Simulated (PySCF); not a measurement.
# `[CH3][Al]([CH3])[N]([SiH3])[SiH3]`, C$_{2}$H$_{12}$AlNSi$_{2}$

Geometry:
| atom | x (Å) | y (Å) | z (Å) |
| --- | --- | --- | --- |
| C1 | 1.958 | 0.805 | 1.411 |
| Al2 | 0.927 | 0.056 | -0.122 |
| C3 | 1.612 | -0.564 | -1.888 |
| N4 | -0.891 | -0.069 | 0.123 |
| Si5 | -1.619 | -1.555 | 0.645 |
| Si6 | -1.892 | 1.315 | -0.179 |
| H7 | 3.037 | 0.649 | 1.324 |
| H8 | 1.641 | 0.368 | 2.364 |
| H9 | 1.801 | 1.886 | 1.507 |
| H10 | 1.541 | -1.653 | -1.987 |
| H11 | 2.659 | -0.297 | -2.057 |
| H12 | 1.032 | -0.145 | -2.718 |
| H13 | -0.491 | -2.484 | 0.837 |
| H14 | -2.549 | -2.070 | -0.365 |
| H15 | -2.344 | -1.363 | 1.905 |
| H16 | -0.955 | 2.372 | -0.601 |
| H17 | -2.614 | 1.717 | 1.032 |
| H18 | -2.863 | 1.038 | -1.243 |

Level of theory: PySCF 2.14.0, GIAO BHandHLYP/pcSseg-1 magnetisability, rotational g tensor and spin-rotation constants, non-relativistic, gas phase. Geometry: GFN2-xTB.

Task: How diamagnetic is it, and how anisotropic?

Result: Isotropic -1421 × 10⁻³⁰ J/T², or -85.6 × 10⁻⁶ cm³/mol; principal values -1467, -1414, -1382 × 10⁻³⁰ J/T², anisotropy 74 × 10⁻³⁰ J/T² (root of half the summed squared differences of the principal values). The susceptibility is in cgs units.

Task: Split it along the inertial axes a, b, c into diamagnetic and paramagnetic parts about the centre of mass, with the quadrupole moment.

Result: 
```tsv
axis	χ (10⁻⁶ cm³/mol)	diamagnetic (10⁻⁶ cm³/mol)	paramagnetic (10⁻⁶ cm³/mol)	summed x² of all electrons (Å²)	quadrupole Θ (D Å)
a	-83.2	-802.6	719.4	205.5	-0.52
b	-88.0	-1229.3	1141.3	104.9	+4.20
c	-85.5	-1316.7	1231.3	84.3	-3.68
```
Anisotropies 2χaa − χbb − χcc = +7.0 and 2χbb − χaa − χcc = -7.3 × 10⁻⁶ cm³/mol. Θ is traceless in Buckingham's convention.

Task: And the rotational g tensor?

Result: 
```csv
axis,rotational constant (GHz),g,nuclear part,electronic part
a,1.9118,-0.0271,0.6190,-0.6461
b,1.1523,-0.0153,0.6026,-0.6178
c,1.0395,-0.0128,0.5885,-0.6013
```
Asymmetric top; isotopes 27Al, 12C, 1H, 14N, 28Si; no vibrational averaging.

Cost: the PySCF run behind this (18 atoms in its input) took 25 s of wall time on one thread of Intel Xeon 6975P-C, with a peak memory of 0.82 GiB. The host was shared with other jobs, which can slow a run.
